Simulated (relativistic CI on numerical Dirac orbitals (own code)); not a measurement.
# One change at a time: Fl113+

Base calculation: Dirac-Coulomb-Breit CI, orbitals from a KLI potential per configuration, QED by a radiative potential.

CI space: 1s, 2s, 2p, 3s, 3p, 3d, 4s, 4p, 4d, 4f, 5s, 5p, 5d, 5f, 5g, 6s, 6p, 6d. Levels of other configurations are missing.

The lowest level and the first level of each name with at least 55 % of one term (blank where a level has no safe partner in the second run):

```csv
Level,Base (eV),Shift (eV)
1s 2S_1/2,0,0
2p 2P°_1/2,164448,-31873
2s 2S_1/2,164923,-32343
2p 2P°_3/2,178436,-45862
3p 2P°_1/2,199653,-42520
3s 2S_1/2,199790,-42656
3d 2D_3/2,203810,-46677
3p 2P°_3/2,203818,-46685
3d 2D_5/2,204670,-47537
4p 2P°_1/2,211288,-45559
4s 2S_1/2,211342,-45614
4d 2D_3/2,212998,-47270
4p 2P°_3/2,213001,-47273
4f 2F°_5/2,213365,-47637
4d 2D_5/2,213366,-47638
4f 2F°_7/2,213534,-47806
5p 2P°_1/2,216403,-46697
5s 2S_1/2,216430,-46723
5d 2D_3/2,217259,-47552
5p 2P°_3/2,217261,-47554
5f 2F°_5/2,217447,-47740
5d 2D_5/2,217448,-47741
```

Problem. One thing was changed in a second run, which moved the levels as shown. Which?
A. configuration mixing switched off
B. Breit term removed
C. non-relativistic limit
D. QED terms removed

Solution. C. Non-relativistic limit. Without relativity the fine structure collapses and s electrons lose their extra binding.

Timing: of two timed runs behind this, the shorter took 0.16 s of wall time and the longer 1.2 s, on one thread (processor not recorded).
